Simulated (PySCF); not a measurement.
C₄H₈BN, SMILES CB1C=N[C@H]1C. Coordinates come from a PBE-D3(BJ)/def2-SVP optimisation. The structure was generated by enumeration; whether it is a known compound was not checked.

Computed equilibrium geometry at PBE-D3(BJ)/def2-SVP (PySCF confirms it by a frequency run) as a Z-matrix:
```
B
C 1 1.5377
N 2 1.3180 1 85.91
H 2 1.1050 3 122.50 1 160.98
C 3 1.5187 2 99.26 4 -173.37
H 5 1.1064 3 107.04 2 87.41
C 5 1.5170 6 112.00 3 -128.03
H 7 1.1088 5 111.89 6 -178.87
H 7 1.1088 8 107.64 5 -121.28
H 7 1.1100 8 107.65 9 -115.91
C 1 1.5698 2 132.01 4 -28.70
H 11 1.1072 1 114.59 2 30.45
H 11 1.1116 12 108.64 1 -123.23
H 11 1.1123 12 108.19 13 -114.07
```
Charge 0, spin multiplicity 1.
